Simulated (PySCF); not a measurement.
PySCF input:

```python
from pyscf import gto, scf, mp, cc as ccmod

mol = gto.M(
    atom='''
    B    -1.16156737    0.43630842    0.02571076
    Cl    0.46529914   -0.11147966   -0.00413971
    H    -2.10224853   -0.28638796   -0.05817867
    ''',
    basis='cc-pvdz',
    charge=0,
    spin=1,
    verbose=4,
)

mf = scf.UHF(mol)
mf.conv_tol = 1e-10
mf.max_cycle = 100
mf.kernel()
mo, _, stable, _ = mf.stability(return_status=True)
if not stable:
    mf.kernel(mf.make_rdm1(mo, mf.mo_occ))
mp2 = mp.MP2(mf, frozen=6).run()
cc = ccmod.CCSD(mf, frozen=6)
cc.max_cycle = 100
cc.kernel()
et = cc.ccsd_t()
print(f'E(CCSD(T)) = {cc.e_tot + et:.9f}')
```

Problem. Which total energy does the run end on?

Solution. -484.96324 Eh (CCSD(T)/cc-pVDZ).
